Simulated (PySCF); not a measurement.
C5H3Br, SMILES C#CC=C=CBr. Atoms are numbered in the order given.

```xyz
9

C      3.8627    -0.8684     0.9939
C      2.9774    -0.0706     0.7492
C      1.9705     0.8912     0.4505
C      0.6710     0.6811     0.5968
C     -0.6104     0.4832     0.7263
Br    -1.6854    -0.2194    -0.6865
H      4.6359    -1.5805     1.2118
H      2.3075     1.8699     0.0796
H     -1.1804     0.6921     1.6347
```

Coordinates come from a TPSSh-D3(BJ)/def2-SVP optimisation. The structure was generated by enumeration, and PubChem lists no compound with its InChIKey, so it may never have been made.

Calculation: PBE/def2-TZVP (PySCF).

Atomic charges (e):

```
atom  Mulliken  meta-Löwdin  Löwdin
----  --------  -----------  ------
C1       -0.12        -0.19   -0.07
C2        0.01            …   -0.09
C3       -0.23            …   -0.14
C4        0.06            …   -0.06
C5       -0.17            …   -0.41
Br6      -0.04        -0.01    0.31
H7        0.17         0.18    0.13
H8        0.15         0.16    0.18
H9        0.16         0.16    0.15
```

Question: Fill in the missing entries. (Estimate from the structure and the level; the computed values follow.)

Answer: 
- C2, meta-Löwdin: -0.02
- C3, meta-Löwdin: -0.14
- C4, meta-Löwdin: 0.03
- C5, meta-Löwdin: -0.18

Computed Mayer and Wiberg (Löwdin basis) orders of the bonds:
```csv
bond,Mayer,Wiberg
C1–C2,2.59,2.87
C2–C3,1.28,1.36
C3–C4,1.83,1.90
C4–C5,1.92,2.13
C5–Br6,1.10,1.59
C1–H7,0.99,0.92
C3–H8,0.92,0.78
C5–H9,0.92,0.84
```
